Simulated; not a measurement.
Program: an electronic-structure code.

The input (input.yaml):

```yaml
accuracy: low
crystal:
  lattice:
    - [6.32, 0.0, 0.0]
    - [0.0, 6.32, 0.0]
    - [0.0, 0.0, 6.32]
  atoms:
    - { symbol: W, position: [0.02874222, 0.04288052, 0.00533655] }
    - { symbol: W, position: [0.51537403, 0.01976919, -0.0356227] }
    - { symbol: W, position: [-0.03420183, 0.51348862, -0.10644883] }
    - { symbol: W, position: [0.01691692, 0.03679244, 0.49522821] }
    - { symbol: W, position: [0.31385352, 0.24981981, 0.22985615] }
    - { symbol: W, position: [0.55416734, 0.5196282, -0.0325513] }
    - { symbol: W, position: [0.5347564, 0.03727709, 0.4536701] }
    - { symbol: W, position: [0.79813914, 0.28227532, 0.22261494] }
    - { symbol: W, position: [0.03215539, 0.52506638, 0.46720915] }
    - { symbol: W, position: [0.28969392, 0.83123397, 0.26190107] }
    - { symbol: W, position: [0.27377664, 0.2899485, 0.71238931] }
    - { symbol: W, position: [0.51023606, 0.53003825, 0.47241926] }
    - { symbol: W, position: [0.77020013, 0.75066591, 0.20872502] }
    - { symbol: W, position: [0.74017903, 0.25640009, 0.72537192] }
    - { symbol: W, position: [0.24754276, 0.77943444, 0.72812423] }
    - { symbol: W, position: [0.76724905, 0.82143641, 0.70615723] }
    - { symbol: Na, position: [0.21858337, 0.56263554, 0.09342019] }
basis:
  ecutwfc: 420.0
kpoints:
  mp_grid: { grid: [2, 2, 2] }
hamiltonian:
  xc: pbe
  pseudopotentials: { kind: paw, paw: { folder: soft_1 } }
scf:
  occupations: { method: fermi_dirac, width: 0.05 }
  lower_state_search: "off"
  max_iter: 95
md:
  timestep: 3.0
  n_steps: 25
  ensemble: langevin
  temperature: 1680.0
  initial_velocities: maxwell_boltzmann
  seed: 710383
  nose_hoover: { tau: 200.0, chain_length: 3 }
```

Run as:

```bash
$ dft run input.yaml --threads 2 --pin off --max-ram 5120MiB --backend cpu --events-out ev --progress --plain --runs-dir out
```

Task: Does this input run?

Result: The program refused the input.

```
Error: YAML parse error: error: line 39 column 13: unknown variant `langevin`, expected one of nve, nve_milne, nvt_langevin, nvt_nose_hoover, npt_langevin
  --> <input>:39:13
   |
37 |   timestep: 3.0
38 |   n_steps: 25
39 |   ensemble: langevin
   |             ^ unknown variant `langevin`, expected one of nve, nve_milne, nvt_langevin, nvt_nose_hoover, npt_langevin
40 |   temperature: 1680.0
41 |   initial_velocities: maxwell_boltzmann
```

The PBE dynamics run behind this (17 atoms in its input) lasted 0.03 s of wall time on 2 threads of Arm Neoverse V1. The host was shared, and the program was a development build.
